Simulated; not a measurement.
A nudged elastic band was laid between two geometries of AsH₄Si (6 atoms, charge 0, multiplicity 2).

Theory: UKS PBE-D4/def2-SVP.

```
movable images  : 7
climbing image  : yes
spring          : 5.0 eV/Å²
optimiser       : quadratic models (default)
start path      : through a guess of the saddle point
force threshold : 0.03 eV/Å
iteration limit : 48
end points      : relaxed
```

Image 0:

```xyz
6
Properties=species:S:1:pos:R:3
Si -0.217 -0.295 -0.471
As 0.875 -0.163 1.641
H -1.599 0.307 -0.400
H -0.339 -1.737 -0.880
H 0.564 0.445 -1.528
H 0.758 1.379 1.592
```

Image 8:

```xyz
6
Properties=species:S:1:pos:R:3
Si -0.351 -0.140 -0.458
As 0.158 0.673 1.723
H -1.834 -0.034 -0.683
H 0.058 -1.583 -0.615
H 0.357 0.671 -1.513
H 1.654 0.349 1.499
```

(1) Which bonds break or form, and what moves?

(2) Give the energies along the band, and the barrier.

(3) What is the geometry of the highest image?

(4) What are the harmonic wavenumbers there?

The band took 5 iterations and roughly 2.3 core-minutes.

Answers

(1) No bond is made or broken. The dihedral H5–Si1–As2–H6 goes from 60 to -62°. The two ends are copies of one structure, up to a mirror image or an exchange of like atoms.

(2) The forces met the threshold. The highest image is number 4 of 0 to 8, 0.036 eV above the ends, which have the same energy within 2 meV. A vibrational analysis at the climbing image gives one clearly imaginary mode, 158i cm⁻¹: a first-order saddle point.

```csv
image,path coordinate (Å),energy (eV),dihedral H5–Si1–As2–H6 (°)
0,0.00,0.000,60
1,0.27,0.006,45
2,0.55,0.019,30
3,0.82,0.031,15
4,1.10,0.036,-1
5,1.37,0.030,-16
6,1.65,0.018,-31
7,1.92,0.005,-46
8,2.19,0.000,-62
```

(3) 
```xyz
6
Properties=species:S:1:pos:R:3
Si -0.306 -0.241 -0.451
As 0.376 0.048 1.821
H -1.783 0.041 -0.560
H -0.091 -1.678 -0.854
H 0.430 0.649 -1.416
H 1.417 1.116 1.414
```

(4) 158i, 343, 467, 471, 665, 847, 897, 901, 2116, 2141, 2149, 2170 cm⁻¹.

Run time: 2.3 min on 1 thread of AMD EPYC 7R43 64-Core Processor (Zen 3), with other jobs on the host, peak memory 0.14 GiB.
